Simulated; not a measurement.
Match the barriers

Saddle point of C$_{3}$H$_{10}$Si, singlet (C₃H₁₀Si (CC(C)[SiH3]) → C₃H₆ (C=CC) + SiH₄; bonds formed: Si1–H5; bonds broken: Si1–C2, C4–H5), PBE0-D4/def2-TZVP structure:

| atom | x (Å) | y (Å) | z (Å) |
| --- | --- | --- | --- |
| Si1 | 0.6773 | -0.7021 | 1.2741 |
| C2 | -0.6754 | -0.0420 | -0.3324 |
| C3 | -0.1352 | -0.2396 | -1.7230 |
| C4 | -0.4438 | 1.1497 | 0.3717 |
| H5 | 0.6200 | 0.8894 | 1.5256 |
| H6 | -0.5971 | -0.8093 | 2.0502 |
| H7 | 1.6916 | -0.4072 | 0.2172 |
| H8 | 1.4283 | -1.8276 | 1.9644 |
| H9 | -1.5989 | -0.5632 | -0.1056 |
| H10 | -0.8194 | 0.1880 | -2.4644 |
| H11 | 0.8342 | 0.2473 | -1.8441 |
| H12 | -0.0077 | -1.2966 | -1.9649 |
| H13 | 0.1904 | 1.9128 | -0.0704 |
| H14 | -1.1643 | 1.5006 | 1.1018 |

Computed with an electronic-structure code (basis: def2-TZVPP, with def2-QZVPP for the basis limit); correlated methods freeze the cores. Extrapolation: Hartree–Fock as exp(−7.88 √X), correlation as X^−2.97. Four methods, as single points on the PBE0-D4 structures, gave these electronic barriers from the start structure: 294.3, 323.3, 348.5, 417.8 kJ/mol.

Question: The methods were, in alphabetical order, CCSD(T), HF, r2SCAN-D4, SPW92. Which gave which? (Judge from chemistry; the calculation decides.)

Answer: The calculation gives: SPW92 294.3; r2SCAN-D4 323.3; CCSD(T) 348.5; HF 417.8 kJ/mol. For comparison, CCSD(T) at an estimated basis limit (MP2 extrapolated from triple and quadruple zeta, plus CCSD(T) − MP2 in triple zeta) gives 347.7 kJ/mol.

T1 diagnostic: at most 0.016.

For scale, one of the runs: CCSD(T)/def2-TZVPP, 275 basis functions, launched by `dft run in.yaml --threads 4 --pin off --events-out ev --progress --plain --max-ram 9574MiB`. Time: 2.9 min of wall clock on 4 CPU threads of an Arm Neoverse V2; the host was shared. Peak host memory: 7.4 GiB.
